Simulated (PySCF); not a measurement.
Magnetic susceptibility: `Cc1ccccc1NN`, C7H10N2

Geometry:
```
atom   x (Å)   y (Å)   z (Å)
  C1   0.780   2.151   0.075
  C2   0.744   0.650   0.033
  C3   1.915  -0.084   0.034
  C4   1.908  -1.470  -0.005
  C5   0.700  -2.138  -0.046
  C6  -0.486  -1.429  -0.050
  C7  -0.485  -0.034  -0.011
  N8  -1.662   0.672  -0.015
  N9  -2.943   0.113  -0.054
 H10   0.302   2.577  -0.807
 H11   0.268   2.529   0.960
 H12   1.809   2.500   0.105
 H13   2.860   0.441   0.065
 H14   2.838  -2.018  -0.003
 H15   0.673  -3.218  -0.077
 H16  -1.423  -1.968  -0.083
 H17  -1.648   1.676   0.017
 H18  -3.094  -0.495   0.752
 H19  -3.065  -0.447  -0.898
```

Level of theory: GIAO PBE0/pcSseg-1 magnetisability, rotational g tensor and spin-rotation constants, non-relativistic, gas phase (PySCF 2.14.0). Geometry: GFN2-xTB.

(1) How diamagnetic is it, and how anisotropic?

(2) Split it along the inertial axes a, b, c into diamagnetic and paramagnetic parts about the centre of mass, with the quadrupole moment.

(3) And the rotational g tensor?

Answers

(1) Isotropic -1458 × 10⁻³⁰ J/T², or -87.8 × 10⁻⁶ cm³/mol; principal values -2101, -1153, -1119 × 10⁻³⁰ J/T², anisotropy 965 × 10⁻³⁰ J/T² (root of half the summed squared differences of the principal values). The susceptibility is in cgs units.

(2) 
```csv
axis,χ (10⁻⁶ cm³/mol),diamagnetic (10⁻⁶ cm³/mol),paramagnetic (10⁻⁶ cm³/mol),summed x² of all electrons (Å²),quadrupole Θ (D Å)
a,-67.7,-620.1,552.4,196.9,-1.97
b,-69.2,-898.5,829.4,131.2,+8.83
c,-126.5,-1392.0,1265.5,14.9,-6.86
```
Anisotropies 2χaa − χbb − χcc = +60.3 and 2χbb − χaa − χcc = +55.9 × 10⁻⁶ cm³/mol. Θ is traceless in Buckingham's convention.

(3) 
```
axis  rotational constant (GHz)        g  nuclear part  electronic part
   a                     2.4904  -0.0291        0.6172          -0.6463
   b                     1.5215  -0.0213        0.5716          -0.5928
   c                     0.9550  +0.0165        0.5843          -0.5678
```
Asymmetric top; isotopes 12C, 1H, 14N; no vibrational averaging.

Run time: the PySCF run behind this (19 atoms in its input) took 39 s of wall time on one thread of Arm Neoverse V1, with a peak memory of 0.98 GiB. The host was shared, so the time is rough.
